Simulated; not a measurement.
Ionisation of neutral protactinium, [Rn] 5f2 6d1 7s2, to [Rn] 5f2 7s2 as the strength of local exchange is varied. All-electron calculation, scalar-relativistic Kohn-Sham, Slater X-alpha exchange (alpha = 2/3 is LDA exchange), no correlation, spin-unpolarised, spherical densities, point nucleus. Program: a radial shooting solver on a logarithmic mesh with Libxc functionals.

alpha  E(Pa) (hartree)  exchange (hartree)  IE (eV)  -e of the level emptied (eV)  <r> of it (bohr)
0.657      -27176.2118           -432.9413    4.458                    1.539 (6d)             3.470
0.667      -27182.8538           -439.6404    4.528                    1.594 (6d)             3.451
0.818      -27283.3485           -541.1887    5.661                    2.505 (6d)             3.205
0.888      -27330.0629           -588.5139    6.230                    2.981 (6d)             3.109
0.926      -27355.4559           -614.2710    6.550                    3.252 (6d)             3.060
0.974      -27387.5653           -646.8729    6.964                    3.607 (6d)             3.002

NIST Atomic Spectra Database: 5.9 +/- 0.12 eV (semi-empirical). The Delta-SCF value meets it near alpha = 0.85. Spin polarisation and multiplet splitting are left out, so open shells lie too high by an amount that depends on their filling. Spin-orbit splitting is averaged out at the scalar-relativistic level.

Beside tabulated values, note that spin-unpolarised runs miss the spin-polarisation part of the exchange energy of open shells, and scalar-relativistic runs lack spin-orbit coupling.

Timing: 12 timed runs behind this needed 0.23 to 0.25 s of wall time each (median 0.24 s), on one thread (processor not recorded).
